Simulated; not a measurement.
Species: Cm+. Configuration: [Rn] 5f6 7s2 7p1 (not the ground configuration). Method: Dirac Kohn-Sham, PBEsol, spin-unpolarised, spherical densities, point nucleus; open shells are shared between the two j in proportion to 2j + 1; computed with a radial shooting solver on a logarithmic mesh with Libxc functionals.

Normalised radial functions P(r) = r R(r) (large component), r in bohr:

r           6p1/2    7p3/2
0.002642   0.0356   0.0030
0.004304   0.0574   0.0068
0.007011   0.0924   0.0148
0.01133    0.1407   0.0292
0.01846    0.1865   0.0495
0.03007    0.1677   0.0613
0.04859    0.0001   0.0304
0.07916   -0.2414  -0.0542
0.129     -0.1107  -0.0679
0.2084     0.3457   0.0811
0.3395    -0.0285   0.0510
0.5531    -0.5174  -0.1689
0.8938     0.4620   0.0695
1.456      0.9628   0.2631
2.372      0.3681  -0.1880
3.833      0.0376  -0.5606
6.245      0.0006  -0.3161
10.17      0.0000  -0.0453

6p1/2: eigenvalue -48.924 eV, 4 radial nodes at r = 0.0486, 0.144, 0.334, 0.747 bohr, <r> = 1.47 bohr, 90 % of the charge inside 2.10 bohr. 7p3/2: eigenvalue -6.886 eV, 5 radial nodes at r = 0.0590, 0.165, 0.375, 0.822, 2.03 bohr, <r> = 4.43 bohr, 90 % of the charge inside 6.35 bohr.

Cost: the run behind this took 0.32 s (wall time) on one thread (processor not recorded).
